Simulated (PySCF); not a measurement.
C7H8. Atoms are numbered in the order given.

```xyz
15

C      0.0000     0.0000    -1.5358
C     -1.1487     0.0000    -0.5497
C     -0.7740    -0.7566     0.7082
C     -0.7740     0.7566     0.7082
C      0.7740     0.7566     0.7082
C      0.7740    -0.7566     0.7082
C      1.1487     0.0000    -0.5497
H      0.0000     0.8971    -2.1790
H      0.0000    -0.8971    -2.1790
H     -2.1928     0.0000    -0.8759
H     -1.4327    -1.4530     1.2314
H     -1.4327     1.4530     1.2314
H      1.4327     1.4530     1.2314
H      1.4327    -1.4530     1.2314
H      2.1928     0.0000    -0.8759
```

The structure is a stationary point at r2SCAN-D4/def2-SVP. The values are those of a single conformer.

Calculation: PBE/def2-TZVP (PySCF).

ESP charges are fitted to the potential on shells at 1.4 to 2.0 van der Waals radii. Atomic charges (e):

```tsv
atom	Mulliken	Löwdin	ESP fit	IAO	meta-Löwdin
C1	-0.07	-0.21	-0.41	-0.27	-0.21
C2	-0.14	-0.18	0.03	?	-0.11
C3	-0.10	-0.14	-0.13	?	-0.13
C4	-0.10	-0.14	-0.13	?	-0.13
C5	-0.10	-0.14	-0.13	?	-0.13
C6	-0.10	-0.14	-0.13	?	-0.13
C7	-0.14	-0.18	0.03	?	-0.11
H8	0.08	0.14	0.14	0.14	0.11
H9	0.08	0.14	0.14	0.14	0.11
H10	0.09	0.15	0.08	?	0.12
H11	0.10	0.13	0.11	0.15	0.12
H12	0.10	0.13	0.11	0.15	0.12
H13	0.10	0.13	0.11	0.15	0.12
H14	0.10	0.13	0.11	0.15	0.12
H15	0.09	0.15	0.08	?	0.12
```

Question: Complete the blanks. (Estimate from the structure and the level; the computed values follow.)

Answer: 
- C2, IAO: -0.14
- C3, IAO: -0.16
- C4, IAO: -0.16
- C5, IAO: -0.16
- C6, IAO: -0.16
- C7, IAO: -0.14
- H10, IAO: 0.15
- H15, IAO: 0.15

Computed Mayer and Wiberg (Löwdin basis) orders of the bonds:
```json
[
 {"bond": "C1–C2", "Mayer": "1.05", "Wiberg": "1.16"},
 {"bond": "C2–C3", "Mayer": "0.92", "Wiberg": "1.13"},
 {"bond": "C2–C4", "Mayer": "0.92", "Wiberg": "1.13"},
 {"bond": "C3–C4", "Mayer": "0.97", "Wiberg": "1.14"},
 {"bond": "C4–C5", "Mayer": "0.99", "Wiberg": "1.05"},
 {"bond": "C3–C6", "Mayer": "0.99", "Wiberg": "1.05"},
 {"bond": "C5–C6", "Mayer": "0.97", "Wiberg": "1.14"},
 {"bond": "C1–C7", "Mayer": "1.05", "Wiberg": "1.16"},
 {"bond": "C5–C7", "Mayer": "0.92", "Wiberg": "1.13"},
 {"bond": "C6–C7", "Mayer": "0.92", "Wiberg": "1.13"},
 {"bond": "C1–H8", "Mayer": "0.93", "Wiberg": "0.84"},
 {"bond": "C1–H9", "Mayer": "0.93", "Wiberg": "0.84"},
 {"bond": "C2–H10", "Mayer": "0.96", "Wiberg": "0.82"},
 {"bond": "C3–H11", "Mayer": "0.97", "Wiberg": "0.85"},
 {"bond": "C4–H12", "Mayer": "0.97", "Wiberg": "0.85"},
 {"bond": "C5–H13", "Mayer": "0.97", "Wiberg": "0.85"},
 {"bond": "C6–H14", "Mayer": "0.97", "Wiberg": "0.85"},
 {"bond": "C7–H15", "Mayer": "0.96", "Wiberg": "0.82"}
]
```
